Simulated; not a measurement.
All-electron atom: Pa II in [Rn] 5f2 7s2. Calculated with a radial shooting solver on a logarithmic mesh with Libxc functionals: scalar-relativistic Kohn-Sham, PBEsol, spin-polarised, spherical densities, point nucleus; open shells are filled with parallel spins first (spin-orbit coupling, left out, can overturn this in heavy ions).

Radial electron density D(r) = 4 pi r^2 rho(r):

r (bohr),D(r) (e/bohr),spin D(r)
0.001949,47.79,0.00000458
0.002684,67.21,0.00000551
0.003697,89.80,0.00000495
0.00505,111.5,2.09e-07
0.006955,127.3,-0.0000149
0.009502,130.6,-0.0000505
0.01309,121.9,-0.000127
0.01788,115.1,-0.000267
0.02462,130.4,-0.000531
0.0339,165.2,-0.00104
0.04632,176.8,-0.00182
0.06378,149.4,-0.000901
0.08714,146.4,0.0135
0.12,171.1,0.0756
0.1653,131.1,0.209
0.2258,105.0,0.319
0.3109,121.4,0.217
0.4247,74.80,0.00345
0.5849,40.65,0.224
0.8055,31.92,1.01
1.1,17.00,1.49
1.515,9.676,1.17
2.07,4.889,0.564
2.851,1.772,0.176
3.895,0.7914,0.0325
5.364,0.2256,-0.00178
7.387,0.02178,-0.000979
10.09,0.0005484,-0.0000455

D(r) has 4 maxima, at r = 0.00877, 0.0431, 0.120, 0.296 bohr, and minima at 0.0176, 0.0761, 0.212 bohr, inside which lie 1.85, 10.87, 30.04 electrons.

Run time: the run behind this took 0.37 s on one thread (processor not recorded).
